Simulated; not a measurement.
Calculated with an electronic-structure code (gas phase, PBE0-D4/def2-TZVP geometries, no zero-point term in ΔE). CCSD(T)/CBS adds triple-zeta CCSD(T) − MP2 to the extrapolated MP2 energy (def2 sets, frozen cores). This one scheme is used for every species. Functionals use def2-TZVPP. For Ge outer-core shells are correlated without core-valence functions, which leaves a few kJ/mol of doubt a bond. Scalar relativity is left out up to krypton. One conformer a species, not always the lowest.

`[CH3][GeH2][SiH2]N` → `[CH3][GeH]` + `N[SiH3]`  (germylene formation by 1,1-elimination)

```csv
level,ΔE (kJ/mol)
LDA (SPW92),211.3
LC-ωPBE,188.9
HF/def2-SVP,140.5
MP2/def2-QZVPP,185.9
```

Problem. What does CCSD(T)/CBS give? (Estimate.)

Solution. The calculation gave: +173.6 kJ/mol. The listed levels differ from it by 37.7, 15.3, -33.1, 12.3 kJ/mol.

Largest T1 diagnostic among the species: 0.011.

Leaving LDA and LC-ωPBE aside and taking each functional with its dispersion term where it has one, the values, not all of them listed here, spread over 43.1 kJ/mol, from BLYP-D4 to PBE-QIDH. LDA lies +41.0 kJ/mol from PBE without D4. From BLYP to BHLYP (50 % exact exchange), in def2-TZVPP and without D4, ΔE moves by +23.2 kJ/mol.

CCSD(T)/CBS has its own doubt, a few kJ/mol and more with outer-core shells, so smaller differences from it don't rank the levels.

Wall-clock times of runs on species here (6 to 13 atoms): BLYP-D4/def2-TZVPP single point (3 runs), 0.5 to 2.3 s each; PBE0-D4/def2-TZVP vibrational analysis (3 runs), 15 s to 3.4 min each. They ran on 2 to 4 threads of various AMD EPYC, Arm Neoverse and Intel Xeon processors. The hosts were shared, so the times are rough. The program was a development build.
